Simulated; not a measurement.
Candidate structures and what became of them. H6O3Si2, drawn as O[SiH](O)O[SiH3]. Multiplicity 1 throughout.

Start A:

```xyz
11

O      1.0752     1.3676     0.6016
Si    -0.2270     0.8133    -0.3694
O     -0.3039     1.7569    -1.8030
O      0.0354    -0.8410    -0.7696
Si     0.1066    -1.6944     0.7233
H      1.4723     2.1132     0.0849
H     -1.4782     0.9730     0.3912
H     -1.0699     1.3837    -2.3077
H      0.3196    -3.1229     0.4489
H      1.2289    -1.2042     1.5397
H     -1.1589    -1.5451     1.4602
```
Charge 0, spin multiplicity 1.

Method: PBE/def2-TZVP, restricted.

```tsv
	start	first stationary point	final structure	point group; torsions O1-Si2-O4-Si5, H6-O1-Si2-O3, O1-Si2-O3-H8 (°)	ΔE (kcal/mol)
A	torsions set: O1-Si2-O4-Si5 = 60 deg, H6-O1-Si2-O3 = 0 deg, O1-Si2-O3-H8 = 180 deg	minimum	same bonds	C1; 56, -40, 151	0.0
B	torsions set: O1-Si2-O4-Si5 = 180 deg, H6-O1-Si2-O3 = 180 deg, O1-Si2-O3-H8 = 60 deg	minimum	same bonds	C1; -177, -150, 41	0.0
C	torsions set: O1-Si2-O4-Si5 = 120 deg, H6-O1-Si2-O3 = 180 deg, O1-Si2-O3-H8 = 0 deg	minimum	same bonds	C1; -177, -150, 41	0.0
D	torsions set: O1-Si2-O4-Si5 = 60 deg, H6-O1-Si2-O3 = 0 deg, O1-Si2-O3-H8 = 0 deg	minimum	same bonds	C1; 56, -41, 150	0.0
E	force-field geometry of the drawing	very flat minimum	same bonds	C1; 155, 54, 59	0.4
```

ΔE is the electronic energy of the final structure above the lowest one found. Bonds are judged by distance (1.2 times the sum of covalent radii, 1.32 for bridging hydrogen, 1.5 where pieces are held stiffly; atoms across a flat four-ring of two O, N, S or halogen bridges, and doubly bridged s-block atoms, are not joined). These are local relaxations, not a global search.
